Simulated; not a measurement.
Born–Oppenheimer molecular dynamics of CH$_{7}$BFNOSi (13 atoms, charge 0, multiplicity 1). It starts from a relaxed structure.

Computed with RKS PBE-D4/STO-3G.

```
ensemble        : NVT, Langevin thermostat
time step       : 1 fs
steps asked     : 266
set temperature : 300 K
friction        : 0.005 /fs
masses          : H 2.014 u
seed            : 126812
```

Frames 10 fs apart, positions in Å.

Velocities at 10 fs (Å/ps):

```
C -0.50 -5.43 2.81
B -0.07 -4.97 0.90
O -5.29 3.01 -1.04
Si -0.54 -0.18 0.34
N 1.70 -2.53 1.18
F -0.13 1.91 -3.16
H 8.47 -2.44 6.27
H 9.16 -10.35 -1.29
H 9.77 12.90 3.11
H 9.78 0.99 -8.62
H -1.77 11.22 12.59
H -8.96 -6.33 -5.50
H -6.68 -0.75 -2.52
```

```xyz
13
Properties=species:S:1:pos:R:3 time_fs=10 energy_less_start_eV=0.277 T=131
C -0.627 -2.504 -0.130
B -0.333 -1.070 0.423
O -0.446 0.037 -0.351
Si -0.051 1.637 0.266
N 1.468 2.044 -0.595
F -1.363 2.492 -0.170
H -1.337 -3.114 0.412
H -0.951 -2.596 -1.186
H 0.329 -3.112 -0.030
H 0.251 -1.055 1.471
H 0.227 1.759 1.719
H 1.847 2.985 -0.164
H 1.250 2.274 -1.568
13
Properties=species:S:1:pos:R:3 time_fs=20 energy_less_start_eV=0.252 T=190
C -0.602 -2.575 -0.111
B -0.302 -1.078 0.411
O -0.511 0.044 -0.340
Si -0.045 1.631 0.274
N 1.465 2.015 -0.579
F -1.374 2.514 -0.191
H -1.315 -3.101 0.577
H -0.875 -2.668 -1.176
H 0.423 -3.013 0.000
H 0.263 -0.971 1.472
H 0.154 1.804 1.694
H 1.828 2.990 -0.225
H 1.215 2.255 -1.559
13
Properties=species:S:1:pos:R:3 time_fs=30 energy_less_start_eV=0.219 T=246
C -0.509 -2.575 -0.063
B -0.238 -1.059 0.413
O -0.576 0.036 -0.307
Si -0.055 1.627 0.262
N 1.466 1.994 -0.562
F -1.373 2.526 -0.205
H -1.245 -3.071 0.633
H -0.900 -2.716 -1.071
H 0.402 -3.131 0.075
H 0.207 -0.882 1.471
H 0.103 1.720 1.759
H 1.778 2.927 -0.237
H 1.203 2.162 -1.604
13
Properties=species:S:1:pos:R:3 time_fs=40 energy_less_start_eV=0.307 T=201
C -0.414 -2.550 -0.008
B -0.188 -1.044 0.461
O -0.606 0.029 -0.299
Si -0.100 1.614 0.266
N 1.463 1.950 -0.554
F -1.348 2.534 -0.216
H -1.162 -2.989 0.682
H -0.849 -2.709 -1.024
H 0.432 -3.274 0.056
H 0.271 -0.884 1.587
H 0.098 1.623 1.662
H 1.780 2.884 -0.288
H 1.253 2.115 -1.633
13
Properties=species:S:1:pos:R:3 time_fs=50 energy_less_start_eV=0.212 T=199
C -0.368 -2.549 0.035
B -0.143 -1.024 0.503
O -0.591 -0.015 -0.278
Si -0.134 1.586 0.255
N 1.439 1.887 -0.547
F -1.349 2.547 -0.234
H -1.107 -2.932 0.745
H -0.783 -2.613 -1.001
H 0.585 -3.192 0.098
H 0.365 -0.881 1.564
H 0.148 1.602 1.756
H 1.784 2.869 -0.254
H 1.260 2.035 -1.585
13
Properties=species:S:1:pos:R:3 time_fs=60 energy_less_start_eV=0.291 T=162
C -0.344 -2.506 0.076
B -0.090 -1.063 0.526
O -0.564 -0.040 -0.242
Si -0.141 1.551 0.258
N 1.411 1.847 -0.542
F -1.383 2.560 -0.265
H -1.017 -3.050 0.742
H -0.709 -2.584 -0.944
H 0.603 -3.049 0.144
H 0.512 -0.801 1.476
H 0.068 1.681 1.650
H 1.819 2.806 -0.177
H 1.260 1.949 -1.546
13
Properties=species:S:1:pos:R:3 time_fs=70 energy_less_start_eV=0.297 T=189
C -0.315 -2.530 0.097
B -0.047 -1.021 0.564
O -0.550 -0.062 -0.213
Si -0.163 1.556 0.250
N 1.398 1.809 -0.516
F -1.409 2.542 -0.288
H -1.016 -3.159 0.712
H -0.680 -2.572 -0.937
H 0.655 -3.004 0.135
H 0.721 -0.800 1.510
H -0.023 1.792 1.744
H 1.838 2.745 -0.228
H 1.280 1.946 -1.535
13
Properties=species:S:1:pos:R:3 time_fs=80 energy_less_start_eV=0.242 T=272
C -0.250 -2.557 0.110
B 0.007 -1.066 0.611
O -0.570 -0.067 -0.161
Si -0.210 1.605 0.266
N 1.414 1.788 -0.495
F -1.416 2.489 -0.315
H -0.975 -3.151 0.755
H -0.662 -2.534 -0.941
H 0.727 -3.115 0.130
H 0.730 -0.850 1.513
H -0.078 1.867 1.683
H 1.814 2.721 -0.203
H 1.339 1.853 -1.597
13
Properties=species:S:1:pos:R:3 time_fs=90 energy_less_start_eV=0.262 T=253
C -0.177 -2.581 0.114
B 0.039 -1.069 0.602
O -0.592 -0.077 -0.047
Si -0.206 1.619 0.276
N 1.417 1.766 -0.468
F -1.466 2.446 -0.368
H -0.894 -3.048 0.756
H -0.587 -2.574 -0.907
H 0.701 -3.254 0.057
H 0.666 -0.858 1.554
H -0.129 1.915 1.716
H 1.791 2.701 -0.222
H 1.396 1.764 -1.577
13
Properties=species:S:1:pos:R:3 time_fs=100 energy_less_start_eV=0.269 T=244
C -0.115 -2.592 0.081
B 0.101 -1.082 0.618
O -0.612 -0.060 0.041
Si -0.203 1.599 0.285
N 1.418 1.750 -0.431
F -1.520 2.408 -0.428
H -0.859 -3.050 0.768
H -0.580 -2.677 -0.907
H 0.806 -3.216 0.107
H 0.706 -0.837 1.669
H -0.128 1.969 1.721
H 1.821 2.700 -0.281
H 1.368 1.670 -1.469
13
Properties=species:S:1:pos:R:3 time_fs=110 energy_less_start_eV=0.317 T=270
C -0.065 -2.572 0.078
B 0.117 -1.080 0.649
O -0.603 -0.084 0.091
Si -0.245 1.594 0.284
N 1.389 1.733 -0.382
F -1.521 2.330 -0.470
H -0.745 -3.144 0.817
H -0.430 -2.690 -0.946
H 0.884 -3.136 0.187
H 0.817 -0.926 1.599
H -0.071 1.999 1.666
H 1.834 2.716 -0.276
H 1.310 1.578 -1.375
13
Properties=species:S:1:pos:R:3 time_fs=120 energy_less_start_eV=0.260 T=267
C -0.003 -2.558 0.125
B 0.116 -1.099 0.656
O -0.607 -0.103 0.109
Si -0.285 1.591 0.307
N 1.342 1.702 -0.329
F -1.516 2.255 -0.504
H -0.686 -3.184 0.724
H -0.343 -2.641 -0.930
H 1.001 -2.989 0.168
H 0.919 -0.905 1.473
H -0.118 2.075 1.714
H 1.756 2.711 -0.276
H 1.369 1.522 -1.385
```

Of the whole run (266 fs, mean temperature of the second half 285 K): A run of 0.27 ps of so small a system gives no equilibrium averages. Limits of this set-up: minimal basis.

Time of the run: 7.4 min on 1 thread of Intel(R) Xeon(R) 6975P-C (Granite Rapids), with other jobs on the host, peak memory 0.11 GiB.
